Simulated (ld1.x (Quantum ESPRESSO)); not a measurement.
# Scattering properties, PAW potential for N

```json
{
 "Element": "nitrogen (N)",
 "Generator": "ld1.x (Quantum ESPRESSO) 7.5",
 "Type": "PAW",
 "Functional": "PBEsol",
 "Relativity": "scalar-relativistic",
 "Frozen core": "[He]",
 "Valence charge": "5",
 "Reference configuration": "2s2 2p3",
 "Partial waves": "2s (bound): rcut 0.65, rcutus 0.75 bohr; 2s channel at 1.05 Ry: rcut 0.65, rcutus 0.75 bohr; 2p (bound): rcut 2.40, rcutus 2.95 bohr; 2p channel at 0.4 Ry: rcut 2.40, rcutus 2.95 bohr; 3d channel at 0.25 Ry: rcut 2.75, rcutus 3.05 bohr; 3d channel at 1.7 Ry: rcut 2.75, rcutus 3.05 bohr",
 "Local potential": "all-electron potential smoothed inside 1.00 bohr (lloc = -1)",
 "Core correction": "Bessel-smoothed model core inside 0.40 bohr",
 "Augmentation charge": "PSQ, inside the norm-conserving radii"
}
```

The phase is arctan(r·u′/u) with u = r·R(r), unwrapped; energies in Ry, scanned from -3 to 5 Ry. A pole is an energy at which the radial function vanishes at the test radius. The pseudo phase is shifted by a multiple of π to meet the all-electron one at the reference energy, and phase errors are pseudo minus all-electron; the curves can meet again beyond the range given. Levels narrower than the energy grid can be missing from the lists of poles.

```
channel  radius (bohr)  reference energy (Ry)  poles, all-electron  poles, pseudo  unbroken range about the reference energy with phases within 0.05 rad  phase error 1 Ry above the reference energy (rad)
      s           3.31                  -1.36          -1.31, 2.06    -1.31, 2.06                                                        the whole range                                             +0.000
      p           3.31                  -0.52          -0.43, 2.35          -0.00                                                           -0.5 to -0.5                                             +0.234
      d           3.31                   0.25                 2.00     1.98, 2.13                                                              below 2.1                                             -0.001
```

The ghost test of this file was not conclusive. Its overlap operator is not positive definite in a basis up to 400 Ry (lowest eigenvalue p -5.29), so the file is unfit for use: the generalised eigenproblem breaks down once the basis is large enough, and its test numbers describe a broken file.

Phases in the p channel:

```
E (Ry)  all-electron  pseudo
 -3.00         1.395   1.409
 -2.52         1.378   1.398
 -2.04         1.355   1.385
 -1.56         1.319   1.369
 -1.08         1.248   1.341
 -0.60         0.349   0.812
 -0.12        -1.847  -1.093
  0.36        -2.126  -2.147
  0.84        -3.202  -2.126
  1.32        -4.337  -2.296
  1.80        -4.591  -2.678
  2.28        -4.700  -3.377
  2.76        -4.776  -3.970
  3.24        -4.856  -4.261
  3.72        -4.992  -4.408
  4.20        -5.463  -4.494
  4.68        -7.173  -4.550
```

Run time: the run behind this took 1.8 s (wall time) on one thread (processor not recorded).
